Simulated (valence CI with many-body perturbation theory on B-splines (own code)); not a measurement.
E1 transitions of Fl CX

Level of theory: relativistic CI+MBPT: three valence electrons over a frozen Dirac-Fock core [He], radial functions for each j: 11 s, 11 p, 9 d, 7 f, 5 g, 2 h, 1 i, with the one-electron correlation potential Σ1 (screened to all orders), the two-electron term Σ2, the three-electron term Σ3, Breit, model QED; selected single and double excitations, second order for the rest (own B-spline code, finite nucleus).

No measured spectrum was set against this ion. As an estimate, large intervals hold to a few tenths of a per cent, small ones and those within an open d or f shell to about a per cent. The start configuration was taken from a lighter ion of the sequence.

Lines 1 to 50 of 296 in falling wavelength, among levels below 47395 eV, chosen from the strongest by gf and those to the six lowest levels. Wavelengths and rates use the calculated energies. Electric multipoles are in the length gauge, E1 and E2 with the static RPA response of the core. Weak lines are less certain than strong ones. Lines between different terms over intervals too small for the method are left out, as are lines whose strength nearly cancels. The highest levels of a list are the least certain.

Levels are named by their leading jj configuration (3d3/2^4 stands for four electrons in 3d with j = 3/2), which in mixed levels can hold well under half, so a name can repeat and another be missing. Letters in brackets count levels of one name in rising energy.

```
λ vac (nm)                       Upper                       Lower   A (s⁻¹)  S (a.u.)
     8.125       (2p1/2^2 4f7/2) J=7/2       (2p1/2^2 4d5/2) J=5/2  3.27e+10  6.93e-02
     8.084      (2s 2p1/2 4f7/2) J=5/2      (2s 2p1/2 4d5/2) J=3/2  2.92e+10  4.58e-02
     8.037  (2s 2p1/2 4f7/2) J=7/2 [b]  (2s 2p1/2 4d5/2) J=5/2 [b]  3.07e+10  6.30e-02
     7.921  (2s 2p1/2 4f7/2) J=7/2 [a]  (2s 2p1/2 4d5/2) J=5/2 [a]  3.49e+10  6.85e-02
     7.812      (2s 2p1/2 4f7/2) J=9/2      (2s 2p1/2 4d5/2) J=7/2  3.68e+10  8.66e-02
     7.784          (2s^2 4f7/2) J=7/2          (2s^2 4d5/2) J=5/2  3.69e+10  6.87e-02
     3.942      (2s 2p1/2 2p3/2) J=5/2          (2s^2 2p3/2) J=3/2  5.18e+09  9.40e-04
     3.786      (2s 2p1/2 4f5/2) J=3/2      (2s 2p1/2 4d3/2) J=1/2  2.21e+11  2.37e-02
     3.775  (2s 2p1/2 4f5/2) J=5/2 [b]  (2s 2p1/2 4d3/2) J=3/2 [b]  2.26e+11  3.60e-02
     3.756       (2p1/2^2 4f5/2) J=5/2       (2p1/2^2 4d3/2) J=3/2  3.06e+11  4.80e-02
     3.724  (2s 2p1/2 4f5/2) J=5/2 [a]  (2s 2p1/2 4d3/2) J=3/2 [a]  3.04e+11  4.65e-02
     3.700      (2s 2p1/2 4f5/2) J=7/2      (2s 2p1/2 4d3/2) J=5/2  3.15e+11  6.29e-02
     3.697          (2s^2 4f5/2) J=5/2          (2s^2 4d3/2) J=3/2  3.23e+11  4.83e-02
     3.535       (2p1/2^2 4d5/2) J=5/2       (2p1/2^2 4p3/2) J=3/2  6.18e+11  8.08e-02
     3.527      (2s 2p1/2 4d5/2) J=7/2      (2s 2p1/2 4p3/2) J=5/2  6.00e+11  1.04e-01
     3.504  (2s 2p1/2 4d5/2) J=5/2 [a]  (2s 2p1/2 4p3/2) J=3/2 [a]  6.24e+11  7.95e-02
     3.486  (2s 2p1/2 4d5/2) J=5/2 [b]  (2s 2p1/2 4p3/2) J=3/2 [b]  5.37e+11  6.74e-02
     3.471      (2s 2p1/2 4d5/2) J=3/2      (2s 2p1/2 4p3/2) J=1/2  4.74e+11  3.91e-02
     3.467          (2s^2 4d5/2) J=5/2          (2s^2 4p3/2) J=3/2  6.53e+11  8.06e-02
     2.614  (2s 2p1/2 2p3/2) J=3/2 [b]          (2s^2 2p3/2) J=3/2  1.24e+10  4.38e-04
     2.575      (2s 2p1/2 2p3/2) J=1/2          (2s^2 2p3/2) J=3/2  1.84e+10  3.10e-04
     2.559          (2s 2p1/2^2) J=1/2          (2s^2 2p1/2) J=1/2  3.78e+10  6.25e-04
     2.554       (2p1/2^2 2p3/2) J=3/2  (2s 2p1/2 2p3/2) J=3/2 [b]  2.26e+10  7.43e-04
     1.922       (2p1/2^2 2p3/2) J=3/2      (2s 2p1/2 2p3/2) J=5/2  1.14e+11  1.60e-03
     1.832       (2p1/2^2 2p3/2) J=3/2  (2s 2p1/2 2p3/2) J=3/2 [a]  2.62e+10  3.18e-04
     1.505       (2p1/2^2 3d5/2) J=5/2       (2p1/2^2 3p3/2) J=3/2  1.80e+12  1.82e-02
     1.494  (2s 2p1/2 3d5/2) J=5/2 [a]  (2s 2p1/2 3p3/2) J=3/2 [a]  1.84e+12  1.82e-02
     1.493      (2s 2p1/2 3d5/2) J=7/2      (2s 2p1/2 3p3/2) J=5/2  1.85e+12  2.43e-02
     1.488  (2s 2p1/2 3d5/2) J=5/2 [b]  (2s 2p1/2 3p3/2) J=3/2 [b]  1.59e+12  1.55e-02
     1.485      (2s 2p1/2 3d5/2) J=3/2      (2s 2p1/2 3p3/2) J=1/2  1.50e+12  9.66e-03
     1.472          (2s^2 3d5/2) J=5/2          (2s^2 3p3/2) J=3/2  1.97e+12  1.86e-02
    0.7967  (2s 2p1/2 4d3/2) J=3/2 [b]  (2s 2p1/2 4p1/2) J=1/2 [b]  2.17e+13  2.17e-02
    0.7949      (2s 2p1/2 4d3/2) J=1/2  (2s 2p1/2 4p1/2) J=1/2 [b]  3.24e+13  1.61e-02
    0.7880  (2s 2p1/2 4p3/2) J=3/2 [b]     (2s 2p1/2 4s) J=1/2 [b]  2.43e+13  2.35e-02
    0.7876      (2s 2p1/2 4p3/2) J=1/2     (2s 2p1/2 4s) J=1/2 [b]  3.77e+13  1.82e-02
    0.7865          (2s^2 4d3/2) J=3/2          (2s^2 4p1/2) J=1/2  4.03e+13  3.87e-02
    0.7861       (2p1/2^2 4d3/2) J=3/2       (2p1/2^2 4p1/2) J=1/2  4.05e+13  3.89e-02
    0.7842  (2s 2p1/2 4d3/2) J=3/2 [a]  (2s 2p1/2 4p1/2) J=1/2 [a]  3.92e+13  3.73e-02
    0.7841      (2s 2p1/2 4d3/2) J=5/2      (2s 2p1/2 4p1/2) J=3/2  4.07e+13  5.81e-02
    0.7827       (2p1/2^2 4p3/2) J=3/2          (2p1/2^2 4s) J=1/2  4.49e+13  4.25e-02
    0.7803  (2s 2p1/2 4d3/2) J=3/2 [b]      (2s 2p1/2 4p1/2) J=3/2  1.83e+13  1.72e-02
    0.7799  (2s 2p1/2 4p3/2) J=3/2 [a]     (2s 2p1/2 4s) J=1/2 [a]  4.41e+13  4.13e-02
    0.7789          (2s^2 4p3/2) J=3/2             (2s^2 4s) J=1/2  4.60e+13  4.30e-02
    0.7789      (2s 2p1/2 4p3/2) J=5/2         (2s 2p1/2 4s) J=3/2  4.58e+13  6.40e-02
    0.7778  (2s 2p1/2 4p3/2) J=3/2 [b]         (2s 2p1/2 4s) J=3/2  2.06e+13  1.91e-02
    0.3312  (2s 2p1/2 3d3/2) J=3/2 [b]  (2s 2p1/2 3p1/2) J=1/2 [b]  7.17e+13  5.15e-03
    0.3305      (2s 2p1/2 3d3/2) J=1/2  (2s 2p1/2 3p1/2) J=1/2 [b]  9.80e+13  3.49e-03
    0.3254  (2s 2p1/2 3p3/2) J=3/2 [b]     (2s 2p1/2 3s) J=1/2 [b]  9.17e+13  6.24e-03
    0.3249      (2s 2p1/2 3p3/2) J=1/2     (2s 2p1/2 3s) J=1/2 [b]  1.34e+14  4.54e-03
    0.3232       (2p1/2^2 3d3/2) J=3/2       (2p1/2^2 3p1/2) J=1/2  1.37e+14  9.11e-03
```

Cost: the calculation behind this took 1.8 min on one thread of Arm Neoverse V1. The host was shared, so the time is rough.
